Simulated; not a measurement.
Question: The mean radii <r> (bohr) of the occupied orbitals of an atom or ion are listed with their occupations. Method: Dirac Kohn-Sham, LDA (Slater exchange, Perdew-Wang correlation), spin-unpolarised, spherical densities, finite nucleus; Fermi nuclear charge, rms radius of each element as measured or else 0.836 A^(1/3) + 0.57 fm; computed with a radial shooting solver on a logarithmic mesh with Libxc functionals.

| orbital | occ. | <r> |
|---|---|---|
| 1s1/2 | 2 | 0.01053 |
| 2s1/2 | 2 | 0.04322 |
| 2p1/2 | 2 | 0.03388 |
| 2p3/2 | 4 | 0.04656 |
| 3s1/2 | 2 | 0.1139 |
| 3p1/2 | 2 | 0.1057 |
| 3p3/2 | 4 | 0.1282 |
| 3d3/2 | 4 | 0.1095 |
| 3d5/2 | 6 | 0.1158 |
| 4s1/2 | 2 | 0.2447 |
| 4p1/2 | 2 | 0.2404 |
| 4p3/2 | 4 | 0.2822 |
| 4d3/2 | 4 | 0.2740 |
| 4d5/2 | 6 | 0.2854 |
| 4f5/2 | 6 | 0.2650 |
| 4f7/2 | 8 | 0.2703 |
| 5s1/2 | 2 | 0.4856 |
| 5p1/2 | 2 | 0.4946 |
| 5p3/2 | 4 | 0.5755 |
| 5d3/2 | 4 | 0.6094 |
| 5d5/2 | 6 | 0.6332 |
| 6s1/2 | 2 | 0.9551 |
| 6p1/2 | 2 | 1.004 |
| 5f5/2 | 6 | 0.7231 |
| 5f7/2 | 3 | 0.7362 |
| 6p3/2 | 4 | 1.155 |

Name the element and its charge. Open shells, if any, fill j = l - 1/2 first.

Answer: Z = 108, hassium, charge +13: Hs13+ in [Rn] 5f9. The 1s radius gives Z: for a bare nucleus <r> = (2 gamma + 1)/(2Z) with gamma = sqrt(1 - (Z/c)^2), 0.01033 bohr for Z = 108, and screening makes it slightly larger (0.01053 here). The occupations add up to 95, and the charge is Z minus that.

Run time: the calculation behind this took 0.26 s on one thread (processor not recorded).
